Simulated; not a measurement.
C3H8SSi can be A, `C=C(C)S[SiH3]`, or B, `C=CS[SiH2]C`.

Gas-phase electronic energies from the program, PBE0-D4/def2-TZVP geometries. CBS: MP2 limit from def2 TZ/QZ plus the TZ coupled-cluster correction, frozen cores. Functionals use def2-TZVPP. Each species was taken in one conformer, which may not be the lowest.

Problem. Which isomer does CCSD(T)/CBS put lower? Give the gap. (Best estimate.)

Solution. The calculation gave: B, by 7.5 kcal/mol.

Problem. Give E(B) − E(A) in kcal/mol with PBE-D4, B2PLYP, r2SCAN-D4, MP2/def2-TZVPP, ωB97M-V, CCSD(T)/def2-TZVPP, CCSD/def2-TZVPP. (Estimate.)

Solution. The program gave: PBE-D4 -8.0, B2PLYP -8.2, r2SCAN-D4 -8.6, MP2/def2-TZVPP -6.9, ωB97M-V -7.8, CCSD(T)/def2-TZVPP -7.2, CCSD/def2-TZVPP -7.4. None reverses the order clearly.

Largest T1 diagnostic: 0.011.

The D4 term adds +1.2 kcal/mol with B3LYP and +0.7 kcal/mol with PBE0; it sums over pairs of atoms, weighted by their polarisabilities, and B3LYP, whose exchange is more repulsive, gets the larger term.

B3LYP here is the variant with VWN-RPA as its local correlation; programs differ in this.

Wall times of runs on species here (13 atoms): PBE-D4/def2-TZVPP single point (2 runs), 2.7 to 3.4 s each; CCSD(T)/def2-TZVPP single point (2 runs), 3.7 to 4.2 min each. They ran on 4 threads of Arm Neoverse V1 or Arm Neoverse V2. The hosts were shared with other jobs. The program was a development build.
